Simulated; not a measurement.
`[CH3][Mo]([CH3])(=[NH])=[NH]` and `[CH3][Mo](=[NH])(=[NH])[F]` differ in one atom or group.

PBE0-D4/def2-TZVP geometries, multiplicity 1. Each molecule was computed in one conformer, which needn't be the lowest.

Elements past krypton have def2 core potentials.

| property | `[CH3][Mo]([CH3])(=[NH])=[NH]` |
| --- | --- |
| LUMO energy (PBE/def2-TZVPP) / eV | -2.60 |
| LUMO energy (B3LYP/def2-TZVPP) / eV | -2.03 |
| HOMO–LUMO gap (B3LYP/def2-TZVPP) / eV | 5.03 |
| LUMO energy (PBE0/def2-TZVPP) / eV | -1.78 |
| ideal-gas entropy at 298 K and 1 bar (rigid rotor, harmonic PBE0-D4/def2-TZVP) / J/(mol·K) | 369 |
| zero-point energy (PBE0-D4/def2-TZVP) / kJ/mol | 258.5 |

Problem. What does the change do to each property? (Best estimate.)

Solution. Computed: 
```csv
property,`[CH3][Mo](=[NH])(=[NH])[F]`,shift
LUMO energy (PBE/def2-TZVPP) / eV,-2.73,-0.13
LUMO energy (B3LYP/def2-TZVPP) / eV,-2.16,-0.13
HOMO–LUMO gap (B3LYP/def2-TZVPP) / eV,5.69,0.66
LUMO energy (PBE0/def2-TZVPP) / eV,-1.91,-0.13
"ideal-gas entropy at 298 K and 1 bar (rigid rotor, harmonic PBE0-D4/def2-TZVP) / J/(mol·K)",352,-17
zero-point energy (PBE0-D4/def2-TZVP) / kJ/mol,173.0,-85.5
```

With PBE0 the HOMO falls by 0.79 eV and the LUMO falls by 0.13 eV, so the gap widens by about 0.66 eV. PBE moves the HOMO by -0.66 eV and ωB97M-V by -0.77 eV. The zero-point energy changes by -85.5 kJ/mol with -9 modes.

B3LYP here is the variant with VWN-RPA as its local correlation; programs differ in this.

Positive LUMOs are unbound, so they and the gaps depend on the basis.

Wall-clock times of runs on species here (10 to 13 atoms): PBE0-D4/def2-TZVPP single point (2 runs), 2.1 to 3.2 s each; B97M-V/def2-TZVPP single point (2 runs), 6 to 11 s each; wB97M-V/def2-TZVPP single point (2 runs), 8 to 14 s each; PBE0-D4/def2-TZVP relaxation (2 runs), 13 to 24 s each; PBE0-D4/def2-TZVP vibrational analysis (2 runs), 2.1 to 2.3 min each. They ran on 4 threads of Arm Neoverse V1 or Intel Xeon 6975P-C. The hosts were shared with other jobs. The program was a development build.
